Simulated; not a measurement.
Isoelectronic series with 64 electrons, each ion in its NIST ground configuration. Method: Dirac Kohn-Sham, PBE, spin-unpolarised, spherical densities, finite nucleus; open shells fill j = l - 1/2 first; Fermi nuclear charge, rms radius of each element as measured or else 0.836 A^(1/3) + 0.57 fm; computed with a radial shooting solver on a logarithmic mesh with Libxc functionals. Total energies (hartree) and orbital eigenvalues (eV) (* marks an orbital that is empty in some or all of the ions):

ion             configuration  E (hartree)     5d5/2*     5d3/2*     6s1/2*      4f7/2      4f5/2
Gd           [Xe] 4f7 5d1 6s2  -11279.3169    -2.3738    -2.6381    -4.0977    -8.0736    -8.8255
Tm5+   [Kr] 4d10 4f11 5s2 5p5  -13574.5417   -51.5488   -52.4100   -44.4127   -73.0891   -74.4516
W10+   [Kr] 4d10 4f14 5s2 5p2  -16133.9450  -138.1969  -140.1960  -112.8893  -193.1494  -195.4879
Au15+  [Kr] 4d10 4f14 5s2 5p2  -18969.2893  -260.0746  -263.9991  -207.4765  -380.7455  -384.7529
Po20+  [Kr] 4d10 4f14 5s2 5p2  -22092.5352  -412.1131  -418.7834  -325.9193  -615.6849  -622.0113
Ac25+  [Kr] 4d10 4f14 5s2 5p2  -25521.7473  -593.2820  -603.6989  -468.2793  -895.4762  -904.9152
Pu30+  [Kr] 4d10 4f14 5s2 5p2  -29278.7967  -803.0600  -818.4305  -635.1342  -1218.817  -1232.319
Es35+  [Kr] 4d10 4f14 5s2 5p2  -33394.2285  -1041.157  -1062.919  -827.4974  -1584.887  -1603.569

5d5/2 drops below 6s1/2 between Gd and Tm5+. 5d3/2 drops below 6s1/2 between Gd and Tm5+.

Timing: 8 timed runs behind this took 0.13 to 0.16 s of wall time each (median 0.15 s), on one thread (processor not recorded).
